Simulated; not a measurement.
Species: Bi I. Configuration: [Hg] 6p3. All-electron calculation, scalar-relativistic Kohn-Sham, MS2 meta-GGA, spin-polarised, spherical densities, finite nucleus; open shells are filled with parallel spins first (spin-orbit coupling, left out, can overturn this in heavy ions); meta-GGA in the generalised Kohn-Sham scheme; Fermi nuclear charge, rms radius 5.5211 fm. Program: a radial shooting solver on a logarithmic mesh with Libxc functionals.

Unscreened Slater integrals over Kohn-Sham orbitals (eV). They are taken over the spin-up orbitals.

\begin{tabular}{lr}
integral & value \\ \hline
F0(6p,6p) & 8.2459 \\
F2(6p,6p) & 4.4175 \\
F0(6p,6s) & 9.2910 \\
G1(6p,6s) & 5.5949 \\
F0(6p,5d) & 10.326 \\
F2(6p,5d) & 2.9765 \\
G1(6p,5d) & 1.1181 \\
G3(6p,5d) & 0.92953 \\
F0(6p,5p) & 10.563 \\
F2(6p,5p) & 2.1950 \\
G0(6p,5p) & 0.34235 \\
G2(6p,5p) & 0.46100 \\
F0(6s,6s) & 11.031 \\
F0(6s,5d) & 13.223 \\
G2(6s,5d) & 2.6081 \\
F0(6s,5p) & 13.734 \\
G1(6s,5p) & 0.96521 \\
F0(5d,5d) & 19.854 \\
F2(5d,5d) & 10.364 \\
F4(5d,5d) & 6.9217 \\
F0(5d,5p) & 22.209 \\
F2(5d,5p) & 11.243 \\
G1(5d,5p) & 13.718 \\
G3(5d,5p) & 8.5508 \\
F0(5p,5p) & 25.783 \\
F2(5p,5p) & 13.942 \\
\end{tabular}

Derived for the open shells (J is the average intra-shell exchange parameter used in DFT+U). 6p: J = F2/5 = 0.8835 eV.

Time and hardware: the run behind this took 0.29 s (wall time) on one thread (processor not recorded).
